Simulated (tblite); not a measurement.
Record of a relaxation.

Compound: C₈H₈S (charge +1 and doublet state).
Bonds: C1–C2, C2–S3 (double), C2–C4, C4–C5, C5–C6, C6–C7 (double), C7–C8, C8–C9 (double), C4–C9. Hydrogens: H10, H11, H12 on C1; H13 on C5; H14 on C6; H15 on C7; H16 on C8; H17 on C9.
Bond orders are those of one Lewis drawing.

Computed with GFN2-xTB (tblite), gas phase: L-BFGS steps from a force-field or distance-geometry start until the largest atomic force falls under 0.01 eV/Å. 9 of its 79 geometries are shown.

Step 0: E = -650.0112 eV, largest atomic force 5.287 eV/Å
```
atom  x, y, z in Å  |  force x, y, z in eV/Å
C1      2.372   -1.175   -0.244    0.553   0.525  -0.308
C2      1.747    0.101    0.226   -1.123  -0.128  -0.016
S3      2.767    1.339    0.588   -0.031   0.185   0.149
C4      0.295    0.261    0.391    1.054  -0.496   0.103
C5     -0.182    1.554    0.888   -2.696  -2.250  -3.953
C6     -1.659    1.520    0.978    3.350   2.798   1.177
C7     -2.403    0.479    0.677   -1.947  -3.116  -0.460
C8     -1.853   -0.784    0.212   -2.922   2.117   0.930
C9     -0.545   -0.887    0.077    2.698   1.095   0.641
H10     3.419   -1.172    0.134   -0.638  -0.376  -0.336
H11     2.438   -1.095   -1.367   -0.164  -0.394   0.968
H12     1.827   -2.078    0.083    0.423   0.539  -0.309
H13     0.121    2.336    0.139    0.477  -0.035   1.942
H14    -2.156    2.420    1.323    0.171   0.089  -0.059
H15    -3.492    0.601    0.805    0.610  -0.373  -0.278
H16    -2.535   -1.574    0.004   -0.286  -0.369  -0.206
H17    -0.167   -1.834   -0.274    0.470   0.190   0.014
```

Step 10: E = -651.6948 eV, largest atomic force 0.420 eV/Å
```
atom  x, y, z in Å  |  force x, y, z in eV/Å
C1      2.402   -1.132   -0.242   -0.047   0.032   0.013
C2      1.724    0.124    0.192    0.104  -0.017  -0.033
S3      2.708    1.376    0.610    0.055   0.077   0.003
C4      0.297    0.237    0.262   -0.134  -0.194   0.093
C5     -0.300    1.479    0.577    0.089  -0.032  -0.104
C6     -1.643    1.549    0.866    0.010  -0.076   0.141
C7     -2.474    0.441    0.698    0.071  -0.038  -0.107
C8     -1.919   -0.765    0.274   -0.010   0.051  -0.327
C9     -0.546   -0.872    0.098   -0.267  -0.229  -0.154
H10     3.432   -1.205    0.108   -0.065   0.121  -0.008
H11     2.421   -1.134   -1.333    0.014  -0.041  -0.093
H12     1.860   -2.019    0.081    0.011   0.027   0.058
H13     0.318    2.374    0.518   -0.035  -0.146   0.263
H14    -2.036    2.467    1.276   -0.142   0.099  -0.175
H15    -3.545    0.517    0.862    0.255   0.010   0.028
H16    -2.570   -1.596    0.006    0.225   0.140   0.326
H17    -0.136   -1.829   -0.214   -0.133   0.214   0.078
```

Step 20: E = -651.7740 eV, largest atomic force 0.140 eV/Å
```
atom  x, y, z in Å  |  force x, y, z in eV/Å
C1      2.403   -1.116   -0.253    0.019  -0.038  -0.016
C2      1.716    0.127    0.175   -0.059   0.061  -0.011
S3      2.694    1.390    0.588    0.026   0.053  -0.018
C4      0.290    0.214    0.247   -0.070   0.004   0.061
C5     -0.293    1.449    0.611    0.010   0.034   0.022
C6     -1.642    1.563    0.834    0.043  -0.019   0.011
C7     -2.466    0.452    0.666    0.023   0.019  -0.016
C8     -1.919   -0.757    0.248   -0.091   0.023   0.041
C9     -0.560   -0.885    0.041   -0.088   0.026   0.106
H10     3.433   -1.142    0.090    0.088  -0.019  -0.023
H11     2.409   -1.166   -1.344   -0.003   0.027  -0.065
H12     1.878   -1.996    0.109    0.012  -0.081   0.082
H13     0.377    2.301    0.716   -0.024  -0.025   0.031
H14    -2.073    2.502    1.159    0.081  -0.067  -0.056
H15    -3.523    0.535    0.880    0.052  -0.056  -0.084
H16    -2.567   -1.609    0.109   -0.001  -0.031  -0.005
H17    -0.164   -1.852   -0.237   -0.016   0.088  -0.057
```

Step 29: E = -651.7874 eV, largest atomic force 0.059 eV/Å
```
atom  x, y, z in Å  |  force x, y, z in eV/Å
C1      2.409   -1.118   -0.256    0.009  -0.004   0.008
C2      1.714    0.122    0.179   -0.030   0.045  -0.007
S3      2.691    1.401    0.548    0.019   0.017  -0.011
C4      0.288    0.204    0.281   -0.013   0.017  -0.010
C5     -0.287    1.439    0.650   -0.031  -0.006   0.001
C6     -1.641    1.560    0.833    0.018   0.014  -0.012
C7     -2.472    0.455    0.660    0.014   0.054  -0.014
C8     -1.929   -0.763    0.266   -0.014   0.034   0.017
C9     -0.571   -0.885    0.058    0.014   0.015   0.018
H10     3.451   -1.125    0.054    0.049   0.008  -0.015
H11     2.390   -1.172   -1.347   -0.046  -0.018  -0.003
H12     1.915   -2.002    0.140   -0.002  -0.039   0.012
H13     0.387    2.285    0.776   -0.031  -0.035   0.019
H14    -2.067    2.513    1.115    0.005  -0.036   0.027
H15    -3.534    0.545    0.830    0.019  -0.006  -0.017
H16    -2.575   -1.616    0.132   -0.002  -0.011  -0.038
H17    -0.176   -1.830   -0.281    0.023  -0.049   0.024
```

Step 39: E = -651.7999 eV, largest atomic force 0.127 eV/Å
```
atom  x, y, z in Å  |  force x, y, z in eV/Å
C1      2.410   -1.121   -0.256   -0.013   0.017  -0.007
C2      1.719    0.121    0.180   -0.089   0.076   0.014
S3      2.694    1.427    0.446    0.005  -0.003   0.032
C4      0.295    0.196    0.315   -0.028   0.019   0.051
C5     -0.285    1.424    0.706   -0.027  -0.018   0.025
C6     -1.643    1.558    0.844    0.061   0.001   0.001
C7     -2.477    0.467    0.606    0.009   0.111   0.051
C8     -1.927   -0.755    0.238   -0.052   0.064   0.018
C9     -0.564   -0.892    0.090    0.005   0.025  -0.017
H10     3.481   -1.069   -0.071    0.029  -0.002  -0.043
H11     2.253   -1.231   -1.332    0.011  -0.081   0.005
H12     2.010   -2.002    0.244   -0.035   0.034   0.006
H13     0.389    2.253    0.901    0.036   0.038  -0.024
H14    -2.070    2.506    1.145    0.035  -0.070  -0.036
H15    -3.544    0.576    0.716   -0.014  -0.039  -0.002
H16    -2.579   -1.596    0.076   -0.021  -0.082  -0.049
H17    -0.171   -1.849   -0.208    0.087  -0.089  -0.027
```

Step 49: E = -651.8065 eV, largest atomic force 0.042 eV/Å
```
atom  x, y, z in Å  |  force x, y, z in eV/Å
C1      2.402   -1.117   -0.263   -0.020   0.028   0.022
C2      1.717    0.129    0.178   -0.014   0.015   0.003
S3      2.693    1.436    0.426    0.004  -0.004   0.020
C4      0.296    0.194    0.342   -0.002  -0.008  -0.029
C5     -0.282    1.419    0.738    0.035   0.002  -0.010
C6     -1.640    1.553    0.859    0.038   0.013  -0.012
C7     -2.474    0.471    0.591    0.001   0.001   0.029
C8     -1.925   -0.752    0.222   -0.001   0.011  -0.014
C9     -0.559   -0.895    0.104   -0.002  -0.005  -0.009
H10     3.482   -1.040   -0.154    0.003  -0.023  -0.010
H11     2.180   -1.299   -1.317   -0.028   0.003   0.002
H12     2.041   -1.970    0.310    0.027  -0.021   0.023
H13     0.398    2.245    0.935   -0.013   0.018   0.000
H14    -2.065    2.502    1.155   -0.020  -0.012  -0.005
H15    -3.544    0.581    0.672   -0.020  -0.011   0.011
H16    -2.577   -1.589    0.023    0.015  -0.006   0.006
H17    -0.150   -1.855   -0.177   -0.001  -0.003  -0.027
```

Step 58: E = -651.8122 eV, largest atomic force 0.102 eV/Å
```
atom  x, y, z in Å  |  force x, y, z in eV/Å
C1      2.392   -1.122   -0.253   -0.048   0.084   0.032
C2      1.727    0.136    0.186   -0.040   0.015   0.039
S3      2.704    1.431    0.481    0.029  -0.035  -0.009
C4      0.302    0.206    0.328   -0.014  -0.004   0.003
C5     -0.280    1.427    0.731    0.040   0.022  -0.024
C6     -1.638    1.552    0.862    0.025   0.001  -0.042
C7     -2.466    0.463    0.601   -0.010  -0.010  -0.017
C8     -1.915   -0.751    0.206    0.010   0.002  -0.004
C9     -0.548   -0.884    0.074    0.004   0.002  -0.002
H10     3.476   -1.042   -0.237    0.014   0.017  -0.008
H11     2.071   -1.353   -1.270    0.016  -0.041  -0.055
H12     2.087   -1.946    0.391    0.018  -0.035   0.028
H13     0.390    2.265    0.923   -0.016  -0.052  -0.002
H14    -2.072    2.499    1.150    0.003  -0.024   0.029
H15    -3.535    0.563    0.697   -0.046  -0.004   0.011
H16    -2.559   -1.591   -0.004    0.005   0.024   0.025
H17    -0.142   -1.839   -0.228    0.009   0.039  -0.002
```

Step 68: E = -651.8150 eV, largest atomic force 0.031 eV/Å
```
atom  x, y, z in Å  |  force x, y, z in eV/Å
C1      2.385   -1.123   -0.250   -0.001   0.020   0.008
C2      1.724    0.136    0.189   -0.001  -0.002   0.014
S3      2.721    1.412    0.496   -0.005   0.000   0.002
C4      0.301    0.212    0.324   -0.005  -0.008  -0.016
C5     -0.282    1.432    0.728    0.022   0.003  -0.006
C6     -1.641    1.553    0.857    0.001  -0.004   0.002
C7     -2.469    0.464    0.594    0.003  -0.016   0.009
C8     -1.913   -0.748    0.197    0.003  -0.012  -0.003
C9     -0.547   -0.877    0.063   -0.016  -0.004  -0.012
H10     3.468   -1.022   -0.284    0.012  -0.007  -0.004
H11     2.028   -1.394   -1.245    0.010  -0.015  -0.003
H12     2.130   -1.934    0.436    0.011   0.002  -0.006
H13     0.388    2.265    0.928   -0.006   0.001  -0.001
H14    -2.075    2.493    1.163   -0.008   0.004   0.007
H15    -3.538    0.556    0.699    0.000   0.010  -0.006
H16    -2.557   -1.590   -0.008    0.002   0.010   0.005
H17    -0.132   -1.825   -0.249   -0.022   0.019   0.010
```

Step 78: E = -651.8154 eV, largest atomic force 0.010 eV/Å
```
atom  x, y, z in Å  |  force x, y, z in eV/Å
C1      2.390   -1.123   -0.249   -0.002   0.003   0.001
C2      1.723    0.135    0.187   -0.004  -0.002   0.009
S3      2.719    1.409    0.506   -0.004   0.000  -0.004
C4      0.300    0.213    0.318   -0.005  -0.004  -0.006
C5     -0.282    1.433    0.724    0.000  -0.007   0.004
C6     -1.641    1.552    0.859   -0.001   0.002  -0.002
C7     -2.470    0.465    0.595    0.004  -0.002   0.002
C8     -1.916   -0.747    0.196    0.000  -0.002   0.000
C9     -0.550   -0.875    0.057   -0.005  -0.005  -0.001
H10     3.472   -1.017   -0.291   -0.003   0.002   0.005
H11     2.030   -1.408   -1.240   -0.002   0.004   0.000
H12     2.145   -1.931    0.444    0.007   0.005   0.000
H13     0.387    2.266    0.925    0.005  -0.002  -0.006
H14    -2.075    2.491    1.170    0.004   0.005   0.002
H15    -3.540    0.561    0.700    0.007  -0.002   0.000
H16    -2.560   -1.589   -0.005    0.000   0.003  -0.003
H17    -0.139   -1.823   -0.255   -0.002   0.001  -0.001
```

Q: Summarise the path.

A: The energy falls by 41.61 kcal/mol from step 0 to step 78; nine tenths of that is first reached at step 8. It falls at every step. The largest force goes from 5.287 to 0.010 eV/Å. Among the bonds C5–C6 changes most, from 1.480 to 1.371 Å; the atoms move by 0.307 Å rms after alignment.

Q: Follow the three bonds and two angles with the largest change from start to end.

A: 
| step | E above end (kcal/mol) | largest force (eV/Å) | C5–C6 (Å) | C6=C7 (Å) | C7–C8 (Å) | C6–C5–H13 (°) | C4–C5–C6 (°) |
| --- | --- | --- | --- | --- | --- | --- | --- |
| 0 | 41.61 | 5.287 | 1.480 | 1.314 | 1.454 | 109.0 | 108.9 |
| 3 | 10.96 | 1.102 | 1.377 | 1.382 | 1.385 | 116.9 | 121.5 |
| 7 | 4.58 | 0.547 | 1.383 | 1.392 | 1.387 | 121.4 | 119.8 |
| 10 | 2.78 | 0.420 | 1.376 | 1.395 | 1.394 | 121.5 | 120.3 |
| 14 | 1.50 | 0.254 | 1.372 | 1.393 | 1.388 | 120.9 | 120.4 |
| 17 | 1.20 | 0.207 | 1.370 | 1.392 | 1.390 | 121.5 | 120.8 |
| 20 | 0.95 | 0.140 | 1.372 | 1.393 | 1.392 | 121.7 | 121.3 |
| 24 | 0.75 | 0.099 | 1.369 | 1.392 | 1.390 | 122.1 | 121.0 |
| 27 | 0.68 | 0.067 | 1.370 | 1.393 | 1.390 | 122.1 | 120.9 |
| 31 | 0.62 | 0.085 | 1.371 | 1.393 | 1.390 | 121.5 | 121.0 |
| 34 | 0.55 | 0.081 | 1.369 | 1.392 | 1.391 | 121.0 | 121.3 |
| 37 | 0.46 | 0.111 | 1.371 | 1.393 | 1.391 | 121.0 | 121.5 |
| 41 | 0.29 | 0.082 | 1.370 | 1.392 | 1.390 | 121.8 | 120.9 |
| 44 | 0.25 | 0.047 | 1.370 | 1.393 | 1.391 | 121.8 | 120.8 |
| 47 | 0.22 | 0.044 | 1.371 | 1.394 | 1.391 | 121.9 | 121.0 |
| 51 | 0.19 | 0.054 | 1.369 | 1.392 | 1.390 | 121.8 | 121.1 |
| 54 | 0.15 | 0.072 | 1.370 | 1.393 | 1.391 | 121.3 | 121.0 |
| 58 | 0.07 | 0.102 | 1.371 | 1.392 | 1.391 | 121.5 | 120.9 |
| 61 | 0.04 | 0.057 | 1.370 | 1.393 | 1.390 | 121.9 | 120.7 |
| 64 | 0.02 | 0.027 | 1.371 | 1.393 | 1.391 | 121.9 | 120.8 |
| 68 | 0.01 | 0.031 | 1.371 | 1.393 | 1.391 | 121.8 | 120.8 |
| 71 | 0.00 | 0.015 | 1.371 | 1.393 | 1.391 | 121.7 | 120.7 |
| 75 | 0.00 | 0.012 | 1.371 | 1.393 | 1.391 | 121.6 | 120.8 |
| 78 | 0.00 | 0.010 | 1.371 | 1.393 | 1.391 | 121.7 | 120.8 |

The cost below is that of the whole relaxation. Time: 0.49 s of wall time. Hardware: Arm Neoverse V2, one thread, on a shared host.
